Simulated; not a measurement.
Values are calculated unless marked as measured or tabulated.
Effect of the nuclear size on neutral moscovium, [Rn] 5f14 6d10 7s2 7p3. Code: a radial shooting solver on a logarithmic mesh with Libxc functionals. Model: Dirac Kohn-Sham, BLYP, spin-unpolarised, spherical densities, finite nucleus; open shells are shared between the two j in proportion to 2j + 1; Fermi nuclear charge, rms radius 6.1 fm. The rms radius is varied about that value; shifts are against it.

rms radius (fm)	total energy shift (eV)	density at nucleus (e/bohr^3)	1s1/2 shift (meV)	2s1/2 shift (meV)	6s1/2 shift (meV)	6p1/2 shift (meV)	7s1/2 shift (meV)	7p1/2 shift (meV)	7p3/2 shift (meV)
5.005	-1250	5.622e+07	-437000	-96900	-524	-84.1	-74.7	-5.73	3.41
5.8534	-285	4.808e+07	-99600	-22000	-119	-19.3	-17.0	-1.31	0.779
6.1036	0	4.611e+07	0.000	0.000	0.000	0.000	0.000	0.000	0.000
6.5431	501	4.302e+07	175000	38700	209	34.0	29.8	2.32	-1.37
6.8116	807	4.132e+07	282000	62300	337	54.8	48.0	3.74	-2.21

Slopes of the eigenvalues against <r^2> in GHz/fm^2, as finite differences over the two radii next to the reference (eigenvalue slopes, not the field-shift constants of lines): 1s1/2 7770000, 2s1/2 1720000, 6s1/2 9280, 6p1/2 1510, 7s1/2 1320, 7p1/2 103, 7p3/2 -60.8.

Run times: 5 timed runs behind this took 0.23 s of wall time each, on one thread of Arm Neoverse V2. The hosts were shared, so the times are rough.
